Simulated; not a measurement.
Input:

Input:
```yaml
crystal:
  periodic: [false, false, false]
  atoms:
    - {symbol: W, position_ang: [-0.00000000, -0.00000000, -0.78549524]}
    - {symbol: Br, position_ang: [0.00000000, 0.00000000, 1.66076136]}
basis:
  gaussian:
    orbitals: def2-TZVP
hamiltonian:
  xc: {name: SVWN5}
magnetization: {spin_polarized: true, initial_magnetization: 5}
relax: {f_tol: 0.003, max_steps: 100}
```

Q: Which total energy does the run end on?

A: -2637.49808 Eh (SVWN5/def2-TZVP). The basis has 88 functions.

The spin state was set by rule; other spins were not relaxed.
